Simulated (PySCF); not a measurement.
From results back to the method.

Species: GaH2I.
Z-matrix (Å and degrees, PBE0-D3(BJ)/def2-SVP geometry), rows numbered from 1:
```
Ga
H   1  1.5597
H   1  1.5597  2  128.81
I   1  2.4952  2  115.47  3  -179.96
```

The closed-shell ground state was solved 3 times with PySCF (density fitting, gas phase), always in the pcSseg-1 (pcSseg-2 on Ga, def2-TZVP on I) basis (123 functions), with these functionals: B3LYP, PBE and PBE0. Atoms past krypton carry effective core potentials; spin–orbit coupling is left out.

| row | total energy (Eh) | HOMO (eV) | LUMO (eV) | dipole (D) |
| --- | --- | --- | --- | --- |
| P | -2223.5352 | -6.36 | -2.77 | 1.37 |
| Q | -2223.5951 | -7.47 | -2.02 | 1.56 |
| R | -2223.9928 | -7.23 | -2.27 | 1.51 |

**Question.** Which functional belongs to which row?

**Answer.** P = PBE, Q = PBE0, R = B3LYP. By rising HOMO–LUMO gap: PBE (GGA) 3.59 eV; B3LYP (global hybrid, 20 % exact exchange) 4.96 eV; PBE0 (global hybrid, 25 % exact exchange) 5.45 eV. Total energies of different functionals aren't bounds to one another; each is stationary for its own functional.

Time and hardware: 3 timed runs behind this (inputs of 4 atoms) took 6 to 10 s of wall time each, on one thread (processor not recorded).
